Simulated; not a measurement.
Species: Ta IV. Configuration: [Xe] 4f14 5d1 5f1 (not the ground configuration). Method: scalar-relativistic Kohn-Sham, SOGGA, spin-polarised, spherical densities, finite nucleus; open shells are filled with parallel spins first (spin-orbit coupling, left out, can overturn this in heavy ions); Fermi nuclear charge, rms radius 5.3507 fm; computed with a radial shooting solver on a logarithmic mesh with Libxc functionals.

Local quantities along the radius. ELF = 1/(1 + alpha^2) is the electron localisation function; alpha = (tau - tau_W)/tau_unif compares the Pauli kinetic energy density with that of the uniform gas (summed over spins). tau is taken from the large components.

```
   r/bohr * ELF (the largest magnitude, 0.999, reaches the edge; | marks zero)
0.0008092 |                                                      *
 0.001105 |                                                      *
  0.00151 |                                                      *
 0.002063 |                                                      *
 0.002819 |                                                      *
 0.003851 |                                                      *
 0.005261 |                                                      *
 0.007187 |                                                      *
 0.009818 |                                                    *
  0.01352 |                                               *
  0.01847 |                                *
  0.02524 |                  *
  0.03448 |                       *
   0.0471 |                                     *
  0.06434 |                                      *
   0.0879 |                      *
   0.1201 |                      *
   0.1641 |                                      *
   0.2259 |                            *
   0.3087 |               *
   0.4217 |                                    *
   0.5761 |                                  *
    0.787 |                   *
    1.075 |                          *
    1.469 |                               *
    2.007 |          *
    2.741 |*
    3.775 |*
    5.158 |*
    7.046 *
    9.626 *
```

On this mesh the ELF has minima near r = 0.029, 0.10, 0.31, 0.79 bohr, which separate the shells, and maxima near 0.055 (0.74), 0.16 (0.71), 0.49 (0.71), 1.3 (0.59).

Run time: the run behind this took 0.31 s on one thread (processor not recorded).
